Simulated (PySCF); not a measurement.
B(GeH3)2(H) (BGe₂H₇), SMILES [GeH3][BH][GeH3]. Atoms are numbered in the order given.

```xyz
10

B      0.0000     0.0000     0.9233
Ge     1.8096    -0.0026    -0.0731
H      2.9376    -0.7481     0.6743
H      2.2451     1.4806    -0.2012
H      1.7147    -0.5692    -1.5068
Ge    -1.8096     0.0026    -0.0731
H     -2.2451    -1.4806    -0.2012
H     -1.7147     0.5692    -1.5068
H     -2.9376     0.7481     0.6743
H      0.0000     0.0000     2.1293
```

The structure is a stationary point at B3LYP-D3(BJ)/def2-SVP. This is a generated structure with no PubChem entry under its InChIKey; it may be hypothetical.

These are PySCF with PBE/def2-TZVP values and carry that method's errors.

ESP charges are fitted to the potential on shells at 1.4 to 2.0 van der Waals radii. Atomic charges (e):

| atom | Löwdin | meta-Löwdin | IAO | Mulliken | ESP fit |
|---|---|---|---|---|---|
| B1 | [?] | -0.19 | -0.26 | 0.01 | 0.32 |
| Ge2 | [?] | 0.17 | 0.27 | -0.04 | -0.07 |
| H3 | [?] | -0.03 | -0.06 | 0.00 | -0.02 |
| H4 | [?] | -0.02 | -0.05 | 0.00 | -0.01 |
| H5 | [?] | -0.04 | -0.06 | 0.00 | -0.01 |
| Ge6 | [?] | 0.17 | 0.27 | -0.04 | -0.07 |
| H7 | [?] | -0.02 | -0.05 | 0.00 | -0.01 |
| H8 | [?] | -0.04 | -0.06 | 0.00 | -0.01 |
| H9 | [?] | -0.03 | -0.06 | 0.00 | -0.02 |
| H10 | [?] | 0.05 | 0.05 | 0.05 | -0.11 |

### Question
Some entries are withheld; supply them. (The exact figures need the calculation; the answer reports its results.)

### Answer

- B1, Löwdin: -0.61
- Ge2, Löwdin: 0.37
- H3, Löwdin: -0.04
- H4, Löwdin: -0.02
- H5, Löwdin: -0.04
- Ge6, Löwdin: 0.37
- H7, Löwdin: -0.02
- H8, Löwdin: -0.04
- H9, Löwdin: -0.04
- H10, Löwdin: 0.07
